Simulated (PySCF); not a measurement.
Choosing a molecule for a target property.

All species are isolated and taken at one optimised geometry, non-relativistic unless stated; the electronic structure was computed with PySCF and density fitting.

Dipoles, sizes and rotational constants follow the conformer. The torsions of the flexible species, by atom-mapped SMILES:
- `[O:1]=[CH:2][c:3]1[cH:4][c:5]([F:6])[c:7]([S:8](=[O:9])(=[O:10])[Cl:11])[s:12]1`: O1–C2–C3–C4 180°, C5–C7–S8–O9 172°
- `[CH2:1]1[CH2:2][C@H:3]([CH:4]2[CH2:5][CH2:6]2)[NH2+:7]1`: C2–C3–C4–C5 103°
- `[CH:1]#[C:2][C:3](=[CH2:4])[Si:5]1([S:6][CH3:7])[CH2:8][CH2:9]1`: C2–C3–Si5–S6 179°, C3–Si5–S6–C7 -112°
- `[CH2:1]=[C:2]1[C@@H:3]([CH2:4][O:5][CH3:6])[C@H:7]1[O:8][CH:9]([F:10])[F:11]`: C2–C3–C4–O5 153°, C3–C4–O5–C6 -179°, C3–C7–O8–C9 -80°, C7–O8–C9–F10 -84°
- `[CH:1]#[C:2][CH2:3][P:4]([C:5]#[C:6][CH3:7])[CH2:8][CH3:9]`: C2–C3–P4–C5 47°, C3–P4–C8–C9 169°
- `[CH3:1][C@H:2]([C:3](=[O:4])[OH:5])[C@@H:6]([CH3:7])[Cl:8]`: C1–C2–C3–O4 -83°, C1–C2–C6–C7 179°, H–O5–C3–C2 -177°

Problem. Wanted: smallest rotational constant between 0.6 GHz and 0.7 GHz (GFN2-xTB) and HOMO–LUMO gap below 8 eV (PBE0/pcSseg-1), at GFN2-xTB geometries. Which candidate meets both?
A. `O=Cc1cc(F)c(S(=O)(=O)Cl)s1`
B. `P(CC)(CC#C)C#CC`
C. `C=C1[C@@H](COC)[C@H]1OC(F)F`
D. `S(C)[Si]1(C(=C)C#C)CC1`
E. `C1C[C@H](C2CC2)[NH2+]1`

Solution. D. Computed values:
```csv
species,smallest rotational constant,HOMO–LUMO gap
O=Cc1cc(F)c(S(=O)(=O)Cl)s1,0.368 GHz,5.02 eV
C=C1[C@@H](COC)[C@H]1OC(F)F,0.581 GHz,7.23 eV
S(C)[Si]1(C(=C)C#C)CC1,0.640 GHz,5.33 eV
P(CC)(CC#C)C#CC,0.797 GHz,6.67 eV
C1C[C@H](C2CC2)[NH2+]1,1.481 GHz,8.39 eV
```

Problem. Wanted: HOMO energy above -8 eV (PBE0/pcSseg-1) and dipole moment above 1.7 D (PBE0/pcSseg-1), at GFN2-xTB geometries. Which candidate meets both?
A. `C[C@H](C(=O)O)[C@@H](C)Cl`
B. `CS[Si]1(CC1)C(C#C)=C`
C. `O=Cc1cc(F)c(S(=O)(=O)Cl)s1`
D. `FC(F)O[C@@H]1[C@H](COC)C1=C`

Solution. D. Computed values:
| species | HOMO energy | dipole moment |
| --- | --- | --- |
| O=Cc1cc(F)c(S(=O)(=O)Cl)s1 | -8.36 eV | 4.39 D |
| C[C@H](C(=O)O)[C@@H](C)Cl | -8.21 eV | 2.01 D |
| FC(F)O[C@@H]1[C@H](COC)C1=C | -7.80 eV | 3.75 D |
| CS[Si]1(CC1)C(C#C)=C | -6.57 eV | 1.46 D |

Time and hardware: 6 timed runs behind this (PBE0/pcSseg-1 NMR shielding; inputs of 14 to 21 atoms) took 22 s to 1.9 min of wall time each (median 51 s), on one thread of Arm Neoverse V1 or Intel Xeon at 2.5 GHz (where recorded). Some hosts were shared with other jobs, which can slow a run.
